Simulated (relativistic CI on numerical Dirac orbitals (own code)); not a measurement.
## Am⁵⁹⁺: q coefficients

Computed by Dirac-Coulomb-Breit CI, orbitals from a KLI potential per configuration, derivatives by finite differences, unscaled Slater integrals, QED left out (own radial code, finite nucleus).

Configurations in the expansion (outside the closed core [Ar] 3d10): 4s²4p⁶, 4s²4p⁵4d, 4s²4p⁵4f, 4s4p⁶4d, 4s4p⁶4f, 4p⁶4d², 4p⁵4d³, 4p⁵4d²4f. Double excitations out of closed p, d and f shells are left out; levels of such configurations are missing from the list, as are those of other unlisted configurations, and high levels can miss mixing partners.

With x = (α/α₀)² − 1 an excitation energy changes as ω = ω₀ + qx; K = 2q/ω₀ is the relative enhancement. Terms are leading LS components, so labels can repeat.

Lowest level 4s²4p⁶ ¹S0.

| Level | ω₀ (cm⁻¹) | q (cm⁻¹) | K |
| --- | --- | --- | --- |
| 4s²4p⁵4d ³P°0 | 1821025 | 136600 | 0.15 |
| 4s²4p⁵4d ³P°1 | 1888586 | 151400 | 0.16 |
| 4s²4p⁵4d ³F°3 | 1908844 | 137800 | 0.144 |
| 4s²4p⁵4d ³D°2 | 1926692 | 139100 | 0.144 |
| 4s²4p⁵4d ³F°4 | 2447637 | 741900 | 0.606 |
| 4s²4p⁵4d ¹D°2 | 2477671 | 743300 | 0.6 |
| 4s²4p⁵4d ³D°3 | 2539445 | 742500 | 0.585 |
| 4s²4p⁵4d ¹P°1 | 2744203 | 769500 | 0.561 |
| 4s²4p⁵4f ³D1 | 4667413 | 798000 | 0.342 |
| 4s²4p⁵4f ³D2 | 4735798 | 795900 | 0.336 |
| 4s²4p⁵4f ³G4 | 4739986 | 757700 | 0.32 |
| 4s²4p⁵4f ³F3 | 4778850 | 762300 | 0.319 |
| 4s²4p⁵4d ³F°2 | 4784953 | 4.269e+06 | 1.78 |
| 4s²4p⁵4f ³G5 | 4887853 | 922000 | 0.377 |
| 4s²4p⁵4f ¹F3 | 4922327 | 938300 | 0.381 |
| 4s²4p⁵4f ³F4 | 4967363 | 925900 | 0.373 |
| 4s²4p⁵4f ¹D2 | 4976914 | 926600 | 0.372 |
| 4s²4p⁵4d ³D°1 | 5011680 | 4.254e+06 | 1.7 |
| 4s²4p⁵4d ³P°2 | 5375827 | 4.879e+06 | 1.82 |
| 4s²4p⁵4d ³F°3 | 5405543 | 4.879e+06 | 1.81 |
| 4s4p⁶4d ³D1 | 6294649 | 4.609e+06 | 1.46 |
| 4s4p⁶4d ³D2 | 6329677 | 4.636e+06 | 1.46 |
| 4s4p⁶4d ³D3 | 6852182 | 5.236e+06 | 1.53 |

At this charge energies of transitions that change n are usually good to better than 1 %, and those within a shell (Δn = 0) to a few per cent.
